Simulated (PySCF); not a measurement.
Ga2(mu-F)2(H)4 (F2Ga2H4), SMILES [F][GaH2].[F][GaH2] (of the two monomers; the molecule is their bridged dimer), neutral, multiplicity 1. Atoms are numbered in the order given.

```xyz
8

Ga     0.0000     0.0000     1.5097
Ga     0.0000     0.0000    -1.5097
F      0.0000    -1.2413     0.0000
H      1.4386     0.0000     2.1032
H     -1.4386     0.0000     2.1032
F      0.0000     1.2413     0.0000
H      1.4386     0.0000    -2.1032
H     -1.4386     0.0000    -2.1032
```

Geometry: B3LYP-D3(BJ)/def2-SVP. The isomer is the one that the SMILES or the coordinates give; other isomers of the formula were not compared.

Method: PBE/def2-TZVP in PySCF.

Atomic charges (e):

```tsv
atom	Löwdin	meta-Löwdin
Ga1	…	0.55
Ga2	…	0.55
F3	…	-0.44
H4	…	-0.05
H5	…	-0.05
F6	…	-0.44
H7	…	-0.05
H8	…	-0.05
```

Q: What belongs in the gaps? (An estimate is asked for; the answer gives what the named calculation found.)

A: 
- Ga1, Löwdin: 0.17
- Ga2, Löwdin: 0.17
- F3, Löwdin: 0.00
- H4, Löwdin: -0.09
- H5, Löwdin: -0.09
- F6, Löwdin: 0.00
- H7, Löwdin: -0.09
- H8, Löwdin: -0.09
